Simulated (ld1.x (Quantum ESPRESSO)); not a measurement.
## lawrencium (Lr): what ld1.x (Quantum ESPRESSO) 7.5 does with a changed input

Command:

```bash
ld1.x < Lr.in > Lr.out
```

Input:

```
&input
   title='Lr', zed=103., rel=2, dft='PBE', iswitch=3,
   config='[Rn] 5f14 6d1 6f-2 7s2 7p0', rel_dist='average',
   nld=7, rlderiv=2.35, eminld=-7.0, emaxld=5.0, deld=0.02
 /
 &inputp
   pseudotype=2, tm=.true., lloc=-1, rcloc=150.,
   nlcc=.false.,
   file_pseudopw='Lr.UPF', file_wfcaegen='ae.wfc', file_wfcncgen='nc.wfc', file_beta='beta', file_chi='chi'
 /
4
6S  1  0   2.00   0.00  2.00  2.00  0.0
6P  2  1   6.00   0.00  1.55  1.55  0.0
6D  3  2   1.00   0.00  2.05  2.05  0.0
6F  4  3  -2.00   0.10  2.15  2.15  0.0
 &test
   configts(1)='6s2 6p6 6d1 7s2 7p0'
 /
```

This is an input that runs to its end, with one change: rcloc set to 150. bohr. The unchanged file is no sound one. Note: ghost states, extra bound levels that the all-electron valence spectrum of the same l lacks: f5/2 at -26.2 eV, f7/2 at -16.6 eV. A true bound ghost makes a file unfit for plane-wave use. The potential misses its own reference levels by up to 0.4 eV.

Question: How does the run end?

Answer: The program stops during the generation: "compute_potps: problems with find_qi". Messages: qmax not found.

```

      Generating local potential from pseudized AE potential:
      Matching radius rcloc = 150.0000
     Message from routine find_qi:
     qmax not found

 %%%%%%%%%%%%%%%%%%%%%%%%%%%%%%%%%%%%%%%%%%%%%%%%%%%%%%%%%%%%%%%%%%%%%%%%%%%%%%
     Error in routine compute_potps (1):
     problems with find_qi
 %%%%%%%%%%%%%%%%%%%%%%%%%%%%%%%%%%%%%%%%%%%%%%%%%%%%%%%%%%%%%%%%%%%%%%%%%%%%%%

     stopping ...
```

Timing: of two timed runs behind this (1 unconverged or failed), the shorter lasted 0.74 s of wall time and the longer 6.7 s, on one thread (processor not recorded).
